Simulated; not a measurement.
Values are calculated unless marked as measured or tabulated.
All-electron atom: the nobelium ion No59+ in [Kr] 4d7 (the NIST ground configuration). Level of theory: scalar-relativistic Kohn-Sham, exchange-only LDA, spin-polarised, spherical densities, point nucleus; open shells are filled with parallel spins first (spin-orbit coupling, left out, can overturn this in heavy ions) (a radial shooting solver on a logarithmic mesh with Libxc functionals).

Normalised radial functions P(r) = r R(r), r in bohr:

```
   r/bohr * 4p down, o 4d up, + 4d down (the largest magnitude, 2.17, reaches the edge; | marks zero, & curves that meet)
0.0007903                             &
 0.001005                             &
 0.001277                             &
 0.001611                             &
 0.002048                             &*
 0.002603                             &*
 0.003283                             &*
 0.004173                             & *
 0.005305                             &  *
  0.00669                             &   *
 0.008505                             &    *
  0.01073                             |&     *
  0.01363                             |&       *
  0.01733                             | &        *
  0.02186                             |  &         *
  0.02779                             |    &       *
  0.03533                             |       & *
  0.04455                             |    *      &
  0.05664                          *  |              &
    0.072                 *           |                 &
   0.0908            *                |               &
   0.1154              *              |        &
   0.1467                          &  |
   0.1851            &                |             *
   0.2352   &                         |                          *
   0.2991   &                         |                          *
   0.3771           &                 |                 *
   0.4794                     &       |      *
   0.6095                           & | *
   0.7686                             &
```

4p down: eigenvalue -4334.7 eV, 2 radial nodes at r = 0.0525, 0.153 bohr, <r> = 0.271 bohr, 90 % of the charge inside 0.387 bohr. 4d up: eigenvalue -3885.8 eV, 1 radial node at r = 0.139 bohr, <r> = 0.270 bohr, 90 % of the charge inside 0.393 bohr. 4d down: eigenvalue -3874.8 eV, 1 radial node at r = 0.139 bohr, <r> = 0.270 bohr, 90 % of the charge inside 0.393 bohr.

Cost: the calculation behind this needed 0.23 s (wall time) on one thread (processor not recorded).
